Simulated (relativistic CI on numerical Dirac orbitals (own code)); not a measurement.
What each ingredient does to the levels of Th³⁸⁺

Base calculation: Dirac-Coulomb-Breit CI, orbitals from a KLI potential per configuration, model QED (radiative potential, 1s self-energy scaled to tabulated hydrogen-like ionisation energies), unscaled Slater integrals.

CI space (outside the closed core [Ar] 3d10): 4s²4p⁶4d¹⁰4f⁶, 4s²4p⁶4d⁹4f⁷, 4s²4p⁶4d¹⁰4f⁵5s, 4s²4p⁵4d¹⁰4f⁷, 4s²4p⁶4d¹⁰4f⁵5p, 4s²4p⁶4d¹⁰4f⁴5s², 4s²4p⁶4d¹⁰4f⁴5s5p, 4s²4p⁶4d¹⁰4f⁵6p, 4p⁶4d¹⁰4f⁸. Levels of other configurations are missing.

Variants: (1) P86 correlation estimate; (2) QED terms removed; (3) only the first configuration. Shifts of the energy above 4s²4p⁶4d¹⁰4f⁶ ⁵D0, in cm⁻¹, for the lowest level and the first level of each name with at least 55 % of one term (blank where a level changes its place among those of its configuration and J or its character, or is not in the variant):

| Level | Base | Δ(1) | Δ(2) | Δ(3) |
| --- | --- | --- | --- | --- |
| 4s²4p⁶4d¹⁰4f⁶ ⁵D0 | 0 | 0 | 0 | 0 |
| 4s²4p⁶4d¹⁰4f⁶ ⁷F0 | 146358 | 0 | -634 | -133 |
| 4s²4p⁶4d¹⁰4f⁶ ³O11 | 312467 | -1 | -947 | -1583 |
| 4s²4p⁶4d¹⁰4f⁶ ³O12 | 317629 | -1 | -952 | -1999 |

At this charge energies of transitions that change n are usually good to better than 1 %, and those within a shell (Δn = 0) to a few per cent. Terms inside the open d or f shell come out 10 to 20 % too wide with unscaled integrals.

Ionisation energy from the two ground configurations alone: base 1683.02 eV; P86 correlation estimate 1685.22 eV. The NIST ASD value (theoretical) is 1680 eV.

LS names give the leading component of a level, which can be under half, so a name can repeat, a term be missing and a line seem to break the LS rules.

Time and hardware: 4 timed runs behind this needed 0.24 to 9.7 s of wall time each, on one thread (processor not recorded).
